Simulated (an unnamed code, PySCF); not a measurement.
Stretching the Ga1–H2 bond in FGaH4O (SMILES O.[F][GaH2]) (multiplicity 1 held, fragments rigid). Energies count from the point at 1.557 Å.
Geometry at that point (charge 0, multiplicity 1):
```
atom    x (Å)    y (Å)    z (Å)
----  -------  -------  -------
Ga     0.3546  -0.4193  -0.0457
H      0.6278  -1.1926   1.2783
H      1.2666  -0.1870  -1.2956
F     -1.4140  -0.2832  -0.4327
O      0.0384   1.6280   0.6115
H     -0.9085   1.5997   0.3859
H      0.4416   2.3020   0.0500
```

U- levels take the lowest unrestricted solution at each point, which mixes spins at long bonds. Active spaces are followed from a long bond inwards. Curves can end on different states.

Cores are frozen in the correlated methods. Filled d and f shells under p-block atoms count as core. Rows in LANL2DZ carry no dispersion term and start afresh at each structure. LANL2DZ brings its own core potentials from Na on.

Programs: unnamed code (Gaussian basis) for Hartree–Fock, density functionals and correlated methods; PySCF for LANL2DZ rows. Values without a source in brackets are computed.

Energies in kJ/mol.

```
R (Å)  U-HF/LANL2DZ  U-B3LYP/LANL2DZ  U-B3LYP/cc-pVTZ  SC-NEVPT2 on CASSCF(2,2)/cc-pVTZ  FIC-MRCISD+Q on CASSCF(2,2)/cc-pVTZ
-----  ------------  ---------------  ---------------  --------------------------------  -----------------------------------
1.246           110              110              109                               124                                  122
1.402            22               23               21                                27                                   26
1.557             0                0                0                                 0                                    0
1.713            15               12               14                                10                                   11
1.869            50               42               46                                39                                   42
2.103           120              102              107                                96                                  101
2.336           190              167              170                               154                                  163
2.726           247              265              262                               237                                  249
3.115           267              318              314                               291                                  307
3.582           275              345              341                               325                                  342
4.205           278              357              352                               340                                  357
4.984           279              360              355                               343                                  361
```

Doubts at one or more of the structures used: a spin-contaminated determinant (U-HF/LANL2DZ, U-B3LYP/LANL2DZ, U-B3LYP/cc-pVTZ).

The unnamed code is a first-principles code.
